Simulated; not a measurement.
PBE against FCI for BeH2, multiplicity 1. Each level is taken at its own relaxed geometries (where no basis is named, cc-pVDZ; no orbitals frozen; DFT functionals carry a dispersion term only where D3 is named).

The structure compared is the lowest at FCI among those that both levels reach and that pass the checks made (modes over 15 cm⁻¹, clear bonding, no singlet with degenerate open orbitals and, where defined, T1 under 0.022 for singlets or 0.03 for open shells and <S²> within 0.1 of the pure value). Its geometry at PBE:

```xyz
3

Be     0.0000     0.0000    -0.0001
H      0.6400    -0.6420     0.9961
H     -0.6400     0.6421    -0.9961
```
Charge 0, spin multiplicity 1.

```csv
quantity,HF,PBE,B3LYP (VWN5),MP2,CCSD(T),FCI
mean Be–H bond (Å),1.339,1.347,1.334,1.337,1.339,?
highest mode (cm⁻¹),2287,2192,2246,2278,2250,?
harmonic zero-point energy (kcal/mol),8.39,8.01,8.23,8.31,8.19,?
```

Problem. Estimate the withheld FCI values from the levels shown.

Solution. 
- mean Be–H bond (Å), FCI: 1.339
- highest mode (cm⁻¹), FCI: 2250
- harmonic zero-point energy (kcal/mol), FCI: 8.19

PBE − FCI: mean Be–H bond (Å) +0.008; highest mode (cm⁻¹) -58; harmonic zero-point energy (kcal/mol) -0.18.

The ab initio and DFT runs are restricted. FCI started from a stationary point reached with CCSD(T)/cc-pVDZ; its forces there were already below the threshold, so the geometry did not move. Only some starts were tried; other isomers or loose complexes may lie lower. Modes are matched by rank, not by symmetry. 

Full CI is exact within this basis, and small bases are far from the limit. Differences are taken before rounding.
FCI: Full CI is exact only within this basis, and gives the lowest state of the symmetry of its starting determinant.
Bonds are judged by distance (1.2 times the sum of covalent radii, 1.32 for bridging hydrogen, 1.5 where pieces are held stiffly; atoms across a flat four-ring of two O, N, S or halogen bridges, and doubly bridged s-block atoms, are not joined).
